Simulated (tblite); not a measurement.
All values are computed: GFN2-xTB (tblite) harmonic vibrations without scaling, gas phase. Against measured fundamentals such values can be off by several per cent, at times by over 20. Modes of hydrogen on silicon can be 10 to 20 % off. One conformer each. Open shells enter through the occupations alone, without spin polarisation, and single modes of such species can be off by tens of per cent. Thermal functions are those of the rigid rotor and harmonic oscillator, without mixing of conformers.

Question: Order these by their heat capacity Cp at 298.15 K, highest first (cal/(mol K)).
A. `C(#N)C[C](C)O` [radical]
B. `C=C(C)N[C]=O` [radical]
C. `O=C1[CH]CCN1` [radical]
D. `O([CH][CH2+])[SiH2]CCC` [radical]
E. `O=C1CCC[N]1` [radical]
F. `[H]/N=[C]/[C@]1(C)CO1` [radical]

Answer: D (39.5), A (26.6), B (25.7), F (24.8), C (22.6), E (21.5).

| SMILES | atoms | mass (u) | symmetry number | modes under 300 cm⁻¹ | ZPE (kcal/mol) | S translation (cal/(mol K)) | S rotation | S vibration | S spin | S | Cp |
| --- | --- | --- | --- | --- | --- | --- | --- | --- | --- | --- | --- |
| [CH2+][CH]O[SiH2]CCC | 19 | 116.07 | 1 | 8 | 95.5 | 40.2 | 28.9 | 33.6 | 1.4 | 104.1 | 39.5 |
| C[C](O)CC#N | 12 | 84.04 | 1 | 4 | 56.9 | 39.2 | 26.7 | 18.5 | 1.4 | 85.7 | 26.6 |
| C=C(C)N[C]=O | 12 | 84.04 | 1 | 4 | 57.6 | 39.2 | 26.6 | 15.2 | 1.4 | 82.4 | 25.7 |
| [H]/N=[C]/[C@]1(C)CO1 | 12 | 84.04 | 1 | 3 | 57.7 | 39.2 | 26.3 | 14.2 | 1.4 | 81.1 | 24.8 |
| O=C1[CH]CCN1 | 12 | 84.04 | 1 | 2 | 58.6 | 39.2 | 25.9 | 10.6 | 1.4 | 77.2 | 22.6 |
| O=C1CCC[N]1 | 12 | 84.04 | 1 | 2 | 59.4 | 39.2 | 25.9 | 8.6 | 1.4 | 75.1 | 21.5 |

Entropies and Cp are for 298.15 K and 1 bar.

Run times: 6 timed runs behind this (GFN2-xTB harmonic vibrations; inputs of 12 to 19 atoms) needed 0.18 to 1.1 s of wall time each (median 0.2 s), on one thread of various Arm Neoverse processors. The hosts were shared with other jobs.
